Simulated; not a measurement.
Values are calculated unless marked as measured or tabulated.
Neutral tennessine, configuration [Rn] 5f14 6d10 7s2 7p5 (a chosen configuration; the ground configuration is not known). Code: a radial shooting solver on a logarithmic mesh with Libxc functionals. Model: non-relativistic Kohn-Sham, PBE, spin-polarised, spherical densities, point nucleus; open shells are filled with parallel spins first (spin-orbit coupling, left out, can overturn this in heavy ions); relativity is left out, which matters for an element this heavy.

Unscreened Slater integrals over Kohn-Sham orbitals (hartree). They are taken over the spin-up orbitals.

integral,value
"F0(7p,7p)",0.30622
"F2(7p,7p)",0.16737
"F0(7p,7s)",0.33106
"G1(7p,7s)",0.22120
"F0(7p,6d)",0.37840
"F2(7p,6d)",0.11625
"G1(7p,6d)",0.032351
"G3(7p,6d)",0.030323
"F0(7s,7s)",0.36497
"F0(7s,6d)",0.43861
"G2(7s,6d)",0.057448
"F0(6d,6d)",0.68609
"F2(6d,6d)",0.37234
"F4(6d,6d)",0.25442

Derived for the open shells (J is the average intra-shell exchange parameter used in DFT+U). 7p: J = F2/5 = 0.03347 hartree.

Timing: the calculation behind this took 0.27 s on one thread (processor not recorded).
